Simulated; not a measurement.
Results of a calculation; reference values are marked as such.
These are the eigenvalues of the occupied orbitals of an atom or ion with whole-number occupations (eV). Level of theory: Dirac Kohn-Sham, LDA (Slater exchange, Perdew-Wang correlation), spin-unpolarised, spherical densities, finite nucleus; Fermi nuclear charge, rms radius of each element as measured or else 0.836 A^(1/3) + 0.57 fm (a radial shooting solver on a logarithmic mesh with Libxc functionals).

| orbital | eigenvalue |
|---|---|
| 1s1/2 | -115635.5 |
| 2s1/2 | -21662.04 |
| 2p1/2 | -20919.49 |
| 2p3/2 | -17097.02 |
| 3s1/2 | -5525.731 |
| 3p1/2 | -5182.000 |
| 3p3/2 | -4301.496 |
| 3d3/2 | -3746.139 |
| 3d5/2 | -3567.296 |
| 4s1/2 | -1463.628 |
| 4p1/2 | -1307.791 |
| 4p3/2 | -1077.853 |
| 4d3/2 | -826.6303 |
| 4d5/2 | -784.3027 |
| 4f5/2 | -453.9797 |
| 4f7/2 | -442.9408 |
| 5s1/2 | -383.7678 |
| 5p1/2 | -322.7819 |
| 5p3/2 | -267.5143 |
| 5d3/2 | -177.1074 |
| 5d5/2 | -168.7313 |
| 6s1/2 | -114.3758 |
| 6p1/2 | -94.7983 |
| 6p3/2 | -83.1527 |

Which element is it, and in what charge state? The configuration may be excited. Open shells, if any, fill j = l - 1/2 first.

Answer. Z = 92, uranium, charge +6: U6+ in [Rn]. The list shows which subshells hold electrons but not how many an open one holds; the 1s level, -4249.5 hartree, gives Z - s = 92.2 by -(Z - s)^2/2, which with screening and relativity narrows Z to a few neighbours, and the depths of the outer levels then fix element, charge and occupations together.

Time and hardware: the run behind this needed 0.22 s (wall time) on one thread (processor not recorded).
